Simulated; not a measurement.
Pd(dmpe)H2 (C6H18P2Pd). Charge 0, multiplicity 1. Geometry PBE0-D4/def2-SVP, basis def2-TZVP.

```
run  HOMO (eV)  LUMO (eV)
  A      -8.14       1.15
  B      -4.58      -0.97
  C      -4.73      -0.75
  D      -5.77      -0.23
  E      -5.37      -0.59
```

In the def2 sets Pd takes a core potential; there is no spin–orbit coupling. HSE06 is defined as in plane-wave codes, on full-range PBE exchange.

The runs used HSE06, PBE, PBE0, r2SCAN, ωB97M-V. Estimate which is which.

A ωB97M-V (range-separated); B PBE (0 % exact exchange); C r2SCAN (0 % exact exchange); D PBE0 (25 % exact exchange); E HSE06 (range-separated). Exact exchange lowers occupied and raises empty levels; among semilocal functionals meta-GGAs tend to open the gap a little, and such runs are hard to tell apart. The gap grows from 3.60 eV (PBE) to 9.30 eV (ωB97M-V).

Time and hardware: 5 timed runs behind this (inputs of 27 atoms) needed 13 to 51 s of wall time each (median 26 s), on 6 threads of Intel Xeon at 2.5 GHz. The hosts were shared with other jobs. The program was a development build.
